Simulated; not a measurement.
Program: an electronic-structure code.

input.yaml

```yaml
crystal:
  periodic: [false, false, false]
  atoms:
    - { symbol: W, position_ang: [-0.142341, 0.361267, -0.142341] }
    - { symbol: H, position_ang: [0.227864, -0.079392, 1.393053] }
    - { symbol: H, position_ang: [1.393053, -0.079392, 0.227864] }
    - { symbol: Cl, position_ang: [0.213642, 2.642798, 0.213642] }
    - { symbol: H, position_ang: [-1.470404, -0.465958, 0.510952] }
    - { symbol: H, position_ang: [0.166934, -1.243364, 0.166934] }
    - { symbol: H, position_ang: [0.510952, -0.465958, -1.470404] }
basis:
  gaussian: { orbitals: def2-SVP }
hamiltonian:
  xc: hf
neb:
  order_check: false
  images: 0
  f_tol: 0.05
  max_iterations: 8
  climbing: false
  final_atoms:
    - { symbol: W, position_ang: [-0.05087092, 0.24668798, -0.13409015] }
    - { symbol: H, position_ang: [0.3128827, -0.43703402, 1.48306031] }
    - { symbol: H, position_ang: [1.06254327, -0.06131102, 1.2174936] }
    - { symbol: Cl, position_ang: [0.25603271, 2.53731871, -0.16154421] }
    - { symbol: H, position_ang: [-1.56425161, -0.11253109, 0.54928369] }
    - { symbol: H, position_ang: [1.0061056, -1.0603229, -0.37199223] }
    - { symbol: H, position_ang: [-0.12274175, -0.44280666, -1.68251101] }
  initial_path:
    images:
      - { positions_ang: [[-0.142341, 0.361267, -0.142341], [0.227864, -0.079392, 1.393053], [1.393053, -0.079392, 0.227864], [0.213642, 2.642798, 0.213642], [-1.470404, -0.465958, 0.510952], [0.166934, -1.243364, 0.166934], [0.510952, -0.465958, -1.470404]] }
      - { positions_ang: [[-0.10092739, 0.25613493, -0.10092739], [0.43547429, -0.03893332, 1.47178072], [1.47178072, -0.03893332, 0.43547429], [0.13538429, 2.56818444, 0.13538429], [-1.54080232, -0.34766662, 0.36588053], [0.13290987, -1.3811185, 0.13290987], [0.36588053, -0.34766662, -1.54080232]] }
      - { positions_ang: [[-0.05951378, 0.15100286, -0.05951378], [0.64308459, 0.00152537, 1.55050845], [1.55050845, 0.00152537, 0.64308459], [0.05712659, 2.49357088, 0.05712659], [-1.61120065, -0.22937523, 0.22080907], [0.09888574, -1.51887301, 0.09888574], [0.22080907, -0.22937523, -1.61120065]] }
      - { positions_ang: [[-0.01810017, 0.04587079, -0.01810017], [0.85069488, 0.04198405, 1.62923617], [1.62923617, 0.04198405, 0.85069488], [-0.02113112, 2.41895732, -0.02113112], [-1.68159897, -0.11108385, 0.0757376], [0.06486161, -1.65662751, 0.06486161], [0.0757376, -0.11108385, -1.68159897]] }
      - { positions_ang: [[-0.00503302, 0.02950236, -0.01692148], [0.86284041, -0.00910767, 1.64209436], [1.58202049, 0.04456705, 0.99207054], [-0.0150753, 2.40388885, -0.07472915], [-1.69500577, -0.06059429, 0.08121356], [0.18474326, -1.63047878, -0.01212786], [-0.01479008, -0.10777651, -1.71189997]] }
      - { positions_ang: [[-0.02031232, 0.10189757, -0.05597771], [0.67952117, -0.15174979, 1.58908301], [1.40886142, 0.00927436, 1.06721156], [0.07529403, 2.44836547, -0.1036675], [-1.65142105, -0.07790656, 0.23723694], [0.45853071, -1.44042682, -0.13208265], [-0.05077397, -0.21945323, -1.70210365]] }
      - { positions_ang: [[-0.03559162, 0.17429277, -0.09503393], [0.49620194, -0.2943919, 1.53607166], [1.23570234, -0.02601833, 1.14235258], [0.16566337, 2.49284209, -0.13260585], [-1.60783633, -0.09521882, 0.39326031], [0.73231815, -1.25037486, -0.25203744], [-0.08675786, -0.33112994, -1.69230733]] }
      - { positions_ang: [[-0.05087092, 0.24668798, -0.13409015], [0.3128827, -0.43703402, 1.48306031], [1.06254327, -0.06131102, 1.2174936], [0.25603271, 2.53731871, -0.16154421], [-1.56425161, -0.11253109, 0.54928369], [1.0061056, -1.0603229, -0.37199223], [-0.12274175, -0.44280666, -1.68251101]] }
```

Run as:

```bash
$ dft run input.yaml --threads 1 --pin off --max-ram 2048MiB --backend cpu --events-out ev --progress --plain --runs-dir out
```

Does this input run?

The input was rejected before any iteration.

```
Error: 2 input errors — fix all and re-run
  1. invalid value for `neb.images`: must be ≥ 1; got 0
  2. invalid value for `neb.initial_path`: its number of entries is 8 where neb.images is 0 — a listed band holds both endpoints and every movable image in path order, neb.images + 2 = 2 entries, and is never re-spaced: set neb.images to 6, or list 2 entries
```

Run time: the run behind this (7 atoms in its input) lasted 0.02 s of wall time on one thread of Intel Xeon 6975P-C (Granite Rapids). The host was shared, and the program was a development build.
